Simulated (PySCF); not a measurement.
**³¹P chemical shifts**

- σ from GIAO-PBE0/pcSseg-1
- GFN2-xTB geometry
- program: PySCF
- non-relativistic Hamiltonian, one computed conformer, fast rotation and ring inversion assumed for equivalent nuclei, no solvent

Shieldings were converted by a linear fit to measured shifts: ³¹P: δ = 270.09 − 0.828σ (rms 18.1 ppm, 64 shifts vs H3PO4, solution or neat liquid). Occasional misses reach two or three times the rms, and more in compound classes unlike the fitted ones.

Question: Give the ³¹P shifts of `Cc1cpc(Cl)c(C)p1`, `C[C@@H]1CC[P@H](=S)C1`, `P#Cc1ccc(Cl)cc1`.

Answer: 
```json
{"compound": "[CH3:1][c:2]1[cH:3][p:4][c:5]([Cl:6])[c:7]([CH3:8])[p:9]1", "environment": "P9: phosphorus bonded to 2 C, in a 6-membered ring", "δ (ppm)": "224.7"}
{"compound": "[CH3:1][c:2]1[cH:3][p:4][c:5]([Cl:6])[c:7]([CH3:8])[p:9]1", "environment": "P4: phosphorus bonded to 2 C, in a 6-membered ring", "δ (ppm)": "217.5"}
{"compound": "C[C@@H]1CC[P@H](=S)C1", "environment": "phosphorus bonded to 2 C, S, H, in a 5-membered ring", "δ (ppm)": "14.5"}
{"compound": "P#Cc1ccc(Cl)cc1", "environment": "phosphorus bonded to C", "δ (ppm)": "36.7"}
```

Question: Order these by ³¹P shift, lowest first.
A. [SiH3]c1cncpc1C1CC1
B. CP(C)(=S)C1CC1
C. CC(C)[C@@H]1C[P@H]1=S
D. C#Cc1pcc([SiH3])cp1

Answer: C (-97.3 ppm, phosphorus bonded to 2 C, S, H, in a 3-membered ring), B (25.7 ppm, phosphorus bonded to 3 C, S), A (165.3 ppm, phosphorus bonded to 2 C, in a 6-membered ring), D (246.8 ppm, phosphorus bonded to 2 C, in a 6-membered ring).

Time and hardware: 7 timed runs behind this (PBE0/pcSseg-1 NMR shielding; inputs of 13 to 20 atoms) took 30 s to 2.1 min of wall time each (median 50 s), on one thread of Arm Neoverse N1 or Arm Neoverse V1 (where recorded). Some hosts were shared with other jobs.
